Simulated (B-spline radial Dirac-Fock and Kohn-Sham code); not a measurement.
## Electron momentum distribution of Ra²⁵⁺: Compton profiles

System: the Ra²⁵⁺ ion, configuration [Kr] 4d10 4f14 5s2 5p1.

The computed values come from a radial atomic solver: the impulse approximation on configuration-average Dirac-Fock orbitals. pz is in atomic units of momentum; subshell profiles are per electron, for a selection of subshells; open shells are spread over both j values by their weights.

```
 pz   J total   J 3s1/2   J 4d3/2   J 4f7/2   J 5p3/2
  0     3.459    0.0622    0.0623    0.0502     0.157
0.3     3.445    0.0621    0.0623    0.0502     0.157
0.4     3.435    0.0620    0.0623    0.0502     0.157
0.5     3.421    0.0619    0.0623    0.0502     0.157
0.6     3.405    0.0618    0.0623    0.0502     0.156
0.8     3.366    0.0615    0.0623    0.0502     0.155
  1     3.318    0.0610    0.0623    0.0502     0.153
1.2     3.264    0.0605    0.0623    0.0502     0.149
1.4     3.206    0.0599    0.0623    0.0502     0.143
1.6     3.145    0.0593    0.0623    0.0502     0.136
1.8     3.083    0.0585    0.0622    0.0502     0.126
  2     3.023    0.0577    0.0622    0.0502     0.115
2.5     2.880    0.0553    0.0618    0.0502    0.0848
  3     2.753    0.0525    0.0611    0.0501    0.0559
  4     2.519    0.0460    0.0579    0.0493    0.0224
  5     2.257    0.0390    0.0514    0.0471    0.0162
  7     1.664    0.0253    0.0323    0.0379    0.0121
 10     1.002    0.0113   0.00996    0.0208   0.00242
 15    0.4986   0.00491   0.00245   0.00548   0.00149
 20    0.2823   0.00467   0.00225   0.00134  0.000508
 30    0.1124   0.00195  0.000825  9.44e-05  0.000113
 40   0.05358  0.000428  0.000211  9.46e-06  9.26e-05
 60   0.01751  0.000150  1.68e-05    < 1e-6  2.43e-05
100  0.004025  7.64e-05    < 1e-6    < 1e-6  1.59e-06
```

J(0) = 3.459. The 5s1/2 subshell gives the largest part, 13 %.

Mean momentum ⟨p⟩ by subshell (a.u.): 1s1/2 102, 2s1/2 36.5, 2p1/2 47.5, 2p3/2 39.2, 3s1/2 18.2, 3p1/2 21.7, 3p3/2 19.2, 3d3/2 23.1, 3d5/2 22.3, 4s1/2 9.73, 4p1/2 10.9, 4p3/2 9.93, 4d3/2 11.2, 4d5/2 10.9, 4f5/2 11.9, 4f7/2 11.7, 5s1/2 5.41, 5p1/2 5.88, 5p3/2 5.51.
